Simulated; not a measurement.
CN, charge +1, singlet, at a GFN2-xTB geometry (a state made from the parent by changing its charge). Base run: the program with CCSD/cc-pVTZ.

Input for the program:
Input:
```yaml
crystal:
  periodic: [false, false, false]
  atoms:
    - {symbol: C, position_ang: [-0.00000000, -0.00000000, -0.59337256]}
    - {symbol: N, position_ang: [0.00000000, 0.00000000, 0.50860505]}
basis:
  gaussian:
    orbitals: cc-pVTZ
total_charge: 1
magnetization: {spin_polarized: false}
correlation: {method: ccsd}
```

Each row names what was changed in the base input (with any setting that the change needs).

```json
[
 {"change": "base", "ΔE vs base (kcal/mol)": "0.000", "MP2 correlation (Eh)": "-0.37110", "CC correlation without the perturbative part (Eh)": "-0.37439", "basis functions": "60"},
 {"change": "method = bccd", "ΔE vs base (kcal/mol)": "?", "MP2 correlation (Eh)": "-0.37110", "CC correlation without the perturbative part (Eh)": "?", "basis functions": "60"},
 {"change": "fitting = cc-pVTZ-JKFIT (mean field), cc-pVTZ-RIFIT (correlation)", "ΔE vs base (kcal/mol)": "0.007", "MP2 correlation (Eh)": "-0.37108", "CC correlation without the perturbative part (Eh)": "-0.37449", "basis functions": "60"},
 {"change": "electrons = all", "ΔE vs base (kcal/mol)": "?", "MP2 correlation (Eh)": "?", "CC correlation without the perturbative part (Eh)": "?", "basis functions": "60"},
 {"change": "method = ccsd_t", "ΔE vs base (kcal/mol)": "-28.40", "MP2 correlation (Eh)": "-0.37110", "CC correlation without the perturbative part (Eh)": "-0.37439", "basis functions": "60"},
 {"change": "method = mp2", "ΔE vs base (kcal/mol)": "?", "MP2 correlation (Eh)": "?", "CC correlation without the perturbative part (Eh)": "-", "basis functions": "60"},
 {"change": "method = rpa", "ΔE vs base (kcal/mol)": "10.65", "MP2 correlation (Eh)": "-", "CC correlation without the perturbative part (Eh)": "-", "basis functions": "60"},
 {"change": "lower_state_search = off", "ΔE vs base (kcal/mol)": "0.000", "MP2 correlation (Eh)": "-0.37110", "CC correlation without the perturbative part (Eh)": "-0.37439", "basis functions": "60"},
 {"change": "diis_vectors = 4", "ΔE vs base (kcal/mol)": "0.000", "MP2 correlation (Eh)": "-0.37110", "CC correlation without the perturbative part (Eh)": "-0.37439", "basis functions": "60"},
 {"change": "accuracy = high", "ΔE vs base (kcal/mol)": "-0.001", "MP2 correlation (Eh)": "-0.37110", "CC correlation without the perturbative part (Eh)": "-0.37440", "basis functions": "60"}
]
```

### Question
Fill in the missing entries.

### Answer

- method = bccd, ΔE vs base (kcal/mol): 1.11
- method = bccd, CC correlation without the perturbative part (Eh): -0.37263
- electrons = all, ΔE vs base (kcal/mol): -15.57
- electrons = all, MP2 correlation (Eh): -0.39630
- electrons = all, CC correlation without the perturbative part (Eh): -0.39920
- method = mp2, ΔE vs base (kcal/mol): 12.97
- method = mp2, MP2 correlation (Eh): -0.35330

The program warned in this series: the method lies far from an estimate of full CI.
